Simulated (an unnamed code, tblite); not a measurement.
Removing an electron: [WS(SMe)4]- (C₄H₁₂S₅W⁻). Total charge -1; doublet. Geometry: r2SCAN-D4/def2-SVP. The unnamed code, gas phase; energy differences of separate SCF runs; the oxidised species is a singlet (the triplet lies 1.29 eV higher at PBE0-D4/def2-SVP).

```xyz
22

W    -0.7217   -1.0971   -0.3842
S    -1.8580   -2.8222   -0.9891
S    -2.3903    0.6854   -0.0662
C    -1.3968    2.0768    0.5710
H    -0.8820    1.7998    1.5060
H    -2.0737    2.9247    0.7626
H    -0.6434    2.3757   -0.1751
S    -0.2158    0.3391   -2.2410
C     1.2128   -0.2304   -3.2373
H     1.8033   -0.9745   -2.6786
H     1.8412    0.6352   -3.5040
H     0.8383   -0.6921   -4.1650
S     1.6200   -1.8574   -0.3434
C     2.5456   -0.3325    0.0399
H     2.3594    0.4449   -0.7197
H     3.6199   -0.5765    0.0586
H     2.2444    0.0543    1.0264
S    -0.2825   -1.0957    1.9767
C    -1.6926   -0.4972    2.9825
H    -2.4171    0.0430    2.3518
H    -1.3176    0.1602    3.7840
H    -2.1934   -1.3634    3.4439
```

In the def2 sets W takes a core potential; there is no spin–orbit coupling. The xTB rows come from tblite. No other spin state of charge -1 was run.

| level | −HOMO (eV) | vertical IE (eV) | −LUMO (eV) | HOMO–LUMO gap (eV) | remarks |
| --- | --- | --- | --- | --- | --- |
| GFN2-xTB | – | 7.30 | – | – | – |
| PBE-D4/def2-SVP | -0.26 | 2.03 | -1.06 | 0.79 | HOMO above zero (-1 doublet) |

Task: Estimate the rows for GFN1-xTB, PBE0-D4/def2-SVP.

Result: 
| level | −HOMO (eV) | vertical IE (eV) | −LUMO (eV) | HOMO–LUMO gap (eV) |
| --- | --- | --- | --- | --- |
| GFN1-xTB | – | 6.84 | – | – |
| PBE0-D4/def2-SVP | 1.17 | 2.54 | -1.64 | 2.80 |

Relaxing the oxidised species (r2SCAN-D4/def2-SVP) changes its energy by -0.16 eV at PBE-D4/def2-SVP, so the adiabatic ionisation energy to this nearest minimum is 1.86 eV. At PBE0-D4/def2-SVP it is 2.26 eV.    A HOMO above zero means that the electron is unbound at that level or that self-interaction error raises the level; the energy of removing that electron tells which. HOMO and LUMO are the levels of the spin that leaves or enters (xTB has no such levels and no spin-polarisation term). Other spin states of the ions may lie lower, which would lower the ionisation energy or raise the affinity. Raw xTB energy differences between charge states are shifted by several eV; the methods need an empirical correction for them.

Wall time of the runs with 22 atoms in the input: PBE-D4/def2-SVP single point in the unnamed code (3 runs), 4 to 7.5 s each on 4 threads; PBE0-D4/def2-SVP single point in the unnamed code (2 runs), 7 to 13 s each on 4 threads. They ran on Intel Xeon at 2.6 GHz. The times give a sense of scale, and aren't a controlled comparison. The hosts were shared with other jobs. The unnamed code was a development build.
